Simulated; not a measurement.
Reaction (redistribution): `O[Si]F` + `CCB(C)[SiH3]` → `CC[Si]O` + `CB(F)[SiH3]`

Computed with an electronic-structure code on PBE0-D4/def2-TZVP structures; ΔE is electronic, products minus reactants. CBS: MP2 limit from def2 TZ/QZ plus the TZ coupled-cluster correction, frozen cores. This one scheme is used for every species. DFT in def2-TZVPP. B3LYP here is the variant with VWN-RPA as its local correlation; programs differ in this. One conformer a species, not always the lowest.

```json
{"level": "PBE-D4", "ΔE (kcal/mol)": "12.7"}
{"level": "r2SCAN-D4", "ΔE (kcal/mol)": "13.7"}
{"level": "B3LYP-D4", "ΔE (kcal/mol)": "14.0"}
{"level": "ωB97X-V", "ΔE (kcal/mol)": "14.1"}
{"level": "PBE0", "ΔE (kcal/mol)": "12.7"}
{"level": "MP2/def2-TZVPP", "ΔE (kcal/mol)": "15.4"}
{"level": "HF/def2-QZVPP", "ΔE (kcal/mol)": "14.3"}
{"level": "CCSD/CBS(def2)", "ΔE (kcal/mol)": "15.0"}
```

Task: What does CCSD(T)/CBS give? (An estimate is asked.)

Result: The calculation gave: +14.8 kcal/mol. The listed levels differ from it by -2.1, -1.1, -0.8, -0.7, -2.1, 0.6, -0.5, 0.2 kcal/mol.

Largest T1 diagnostic among the species: 0.015.

The D4 term adds +0.8 kcal/mol with B3LYP and +0.6 kcal/mol with PBE0; it sums over pairs of atoms, weighted by their polarisabilities, and B3LYP, whose exchange is more repulsive, gets the larger term.

CCSD(T)/CBS has its own doubt, a few kJ/mol and more with outer-core shells, so smaller differences from it don't rank the levels.

Wall times of runs on species here (4 to 16 atoms): PBE-D4/def2-TZVPP single point (4 runs), 0.9 to 4 s each; r2SCAN-D4/def2-TZVPP single point (4 runs), 1.5 to 6.5 s each; PBE0-D4/def2-TZVP relaxation (4 runs), 8 s to 2.1 min each; CCSD(T)/def2-TZVPP single point (4 runs), 5.5 s to 10 min each. They ran on 2 to 4 threads of Arm Neoverse V2 or Intel Xeon Platinum 8259CL (where recorded). Some hosts were shared, so the times are rough. The program was a development build.
